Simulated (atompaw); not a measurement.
## technetium PAW (atompaw): all-electron and pseudo phase curves

- Element: Tc
- Generator: atompaw 4.2.0.5
- Type: PAW
- Functional: PBE
- Relativity: scalar-relativistic
- Frozen core: [Kr]
- Valence charge: 7
- Reference configuration: 4d5 5s2 5p0
- Partial waves: 5s (bound): rc 2.85 bohr; 5s channel at 0.2 Ry: rc 3.00 bohr; 5p (bound, empty): rc 3.00 bohr; 5p channel at 2.3 Ry: rc 3.00 bohr; 4d (bound): rc 3.00 bohr; 4d channel at 1.6 Ry: rc 1.90 bohr
- Local potential: bessel scheme, radius 2.40 bohr
- Core correction: smooth core density matched at 1.55 bohr
- Augmentation charge: sinc compensation charge, radius 2.70 bohr; PAW radius 3.00 bohr; waves and projectors: custom polynom2 7 10 vanderbiltortho

The phase is arctan(r·u′/u) with u = r·R(r), unwrapped; energies in Ry, scanned from -2 to 5 Ry. A pole is an energy at which the radial function vanishes at the test radius. The pseudo phase is shifted by a multiple of π to meet the all-electron one at the reference energy, and phase errors are pseudo minus all-electron; the curves can meet again beyond the range given. Levels narrower than the energy grid can be missing from the lists of poles.

```json
{"channel": "s", "radius (bohr)": "3.02", "reference energy (Ry)": "-0.37", "poles, all-electron": "1.10", "poles, pseudo": "1.10, 2.97", "unbroken range about the reference energy with phases within 0.05 rad": "below 2.2", "phase error 1 Ry above the reference energy (rad)": "-0.000"}
{"channel": "p", "radius (bohr)": "3.02", "reference energy (Ry)": "-0.10", "poles, all-electron": "2.08", "poles, pseudo": "2.08", "unbroken range about the reference energy with phases within 0.05 rad": "below 4.0", "phase error 1 Ry above the reference energy (rad)": "-0.001"}
{"channel": "d", "radius (bohr)": "3.02", "reference energy (Ry)": "-0.49", "poles, all-electron": "-0.29, 3.94", "poles, pseudo": "-0.29, 4.37", "unbroken range about the reference energy with phases within 0.05 rad": "below 4.8", "phase error 1 Ry above the reference energy (rad)": "+0.008"}
```

Phases in the p channel:

```csv
E (Ry),all-electron,pseudo
-2.00,1.315,1.311
-1.52,1.268,1.265
-1.04,1.189,1.187
-0.56,1.025,1.024
-0.08,0.525,0.525
0.40,-0.726,-0.728
0.88,-1.270,-1.271
1.36,-1.448,-1.449
1.84,-1.538,-1.538
2.32,-1.599,-1.599
2.80,-1.651,-1.652
3.28,-1.706,-1.710
3.76,-1.779,-1.797
4.24,-1.906,-2.010
4.72,-2.240,-3.352
```

Time and hardware: the atompaw run behind this took 4.2 s (wall time) on one thread (processor not recorded).
